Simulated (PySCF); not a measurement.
C2H8P2Si.
Numbering: `[CH3:1]/[C:2]([SiH3:3])=[P:4]\[PH2:5]` (hydrogens: H6, H7, H8 on C1; H9, H10, H11 on Si3; H12, H13 on P5)

Cartesian coordinates in Å at the GFN2-xTB level; atoms count from 1:
```xyz
13
C2H8P2Si angstrom
C      0.1585    1.0013   -0.4863
C     -0.2317   -0.2975    0.1399
Si    -2.0841   -0.6855    0.2063
P      0.8260   -1.4522    0.7781
P      2.8604   -0.6785    0.4950
H     -0.7177    1.5943   -0.7420
H      0.7350    0.8331   -1.4003
H      0.7898    1.5899    0.1853
H     -2.7347    0.4043    0.9421
H     -2.5909   -0.6865   -1.1706
H     -2.2918   -1.9737    0.8542
H      2.6038    0.5967    0.9966
H      2.6731   -0.2454   -0.8161
```

Method: PySCF 2.14.0, density-fitted response routines, TDDFT wB97X-D/def2-SVPD, vertical, gas phase, core orbitals frozen in the response.

Ground-to-excited transition dipoles (e·a0, same axes as the geometry; the sign carries no meaning), for the states with f of 0.002 or more among the lowest 8:

| state | E (hartree) | μx | μy | μz |
| --- | --- | --- | --- | --- |
| S1 | 0.1396 | -0.003 | 0.108 | 0.198 |
| S3 | 0.1810 | 1.176 | -0.677 | 0.423 |
| S6 | 0.2488 | -1.293 | -0.094 | -0.021 |
| S7 | 0.2498 | 0.665 | 0.279 | -0.088 |
| S8 | 0.2548 | -0.063 | 0.092 | 0.167 |

Task: Work out the oscillator strengths.

Result: f = (2/3) ΔE |μ|² with ΔE in hartree (27.2114 eV).

| state | \|μ\|² (au) | \|μ\| (D) | f |
| --- | --- | --- | --- |
| S1 | 0.051 | 0.57 | 0.005 |
| S3 | 2.020 | 3.61 | 0.244 |
| S6 | 1.681 | 3.30 | 0.279 |
| S7 | 0.528 | 1.85 | 0.088 |
| S8 | 0.040 | 0.51 | 0.007 |

Task: Which bond between heavy atoms lies closest to the direction of the S6 transition dipole?

Result: C2–Si3, at 8° from it; next P4–P5 at 19°.

Task: What angle do the transition dipoles of S3 and S7 make?

Result: |cos θ| = |μa·μb| / (|μa| |μb|) = 0.54, so θ ≈ 57° (taken between 0 and 90°, since the signs are arbitrary).

Task: How is the summed strength of these states shared among x, y and z?

Result: (2/3) Σ ΔE μα² gives 0.518 for x, 0.072 for y and 0.031 for z, 0.622 in all.

Task: What peak molar absorption coefficient would the strongest computed level give as a lone Gaussian band 0.3 eV wide at half height?

Result: ε(max) = 2.175×10⁸ f / FWHM, with the width in cm⁻¹. S6: 2.175×10⁸ × 0.2788 / 2420 ≈ 25000 L mol⁻¹ cm⁻¹.

One conformer stands for the species.

Cost: the TDDFT wB97X-D/def2-SVPD run behind this (13 atoms in its input) took 77 s of wall time on one thread of Intel Xeon at 2.5 GHz, with a peak memory of 0.8 GiB. The host was shared with other jobs.
